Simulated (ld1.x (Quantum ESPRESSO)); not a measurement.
Ranking PAW potentials for Ra (Z = 88)

All share these settings but for the change named:

- Element: Ra (Z = 88)
- Generator: ld1.x (Quantum ESPRESSO) 7.5
- Type: PAW
- Functional: Wu–Cohen
- Relativity: scalar-relativistic
- Frozen core: [Xe] 4f14 5d10
- Valence charge: 10
- Reference configuration: 6s2 6p6 6d0.5 7s1.5 7p0
- Partial waves: 6s (bound): rcut 2.40, rcutus 2.60 bohr; 7s (bound): rcut 2.40, rcutus 2.60 bohr; 6p (bound): rcut 3.40, rcutus 3.65 bohr; 7p (bound, empty): rcut 3.40, rcutus 3.65 bohr; 6d (bound): rcut 3.50, rcutus 4.55 bohr; 6d channel at 1.7 Ry: rcut 3.50, rcutus 4.55 bohr
- Local potential: all-electron potential smoothed inside 4.00 bohr (lloc = -1)
- Core correction: Bessel-smoothed model core inside 1.25 bohr
- Augmentation charge: PSQ, inside the norm-conserving radii

Cutoff: the first of the cutoffs (Ry, on a coarse ladder) from which the occupation-weighted sum of valence levels, in a spherical-Bessel basis at the reference potential, stays within 10 and 1 mRy of its value at 400 Ry; the density cutoff is not measured.

The base gives 10 Ry.

Of 7 variants that were run, those that failed, showed a ghost or another fault, or gave nearly equal values are left out.

A variant can come out equal or close to the base.

Task: Rank these variants from softest to hardest (loose cutoff).
A. waves 6s (bound): rcut 1.52, rcutus 1.62 bohr; 7s (bound): rcut 1.52, rcutus 1.62 bohr
B. local potential all-electron potential smoothed inside 3.72 bohr (lloc = -1)
C. functional PBEsol

Result: B (8 Ry), C (10 Ry), A (18 Ry).

Timing: 4 timed runs behind this needed 2.1 to 2.9 s of wall time each, on one thread (processor not recorded).
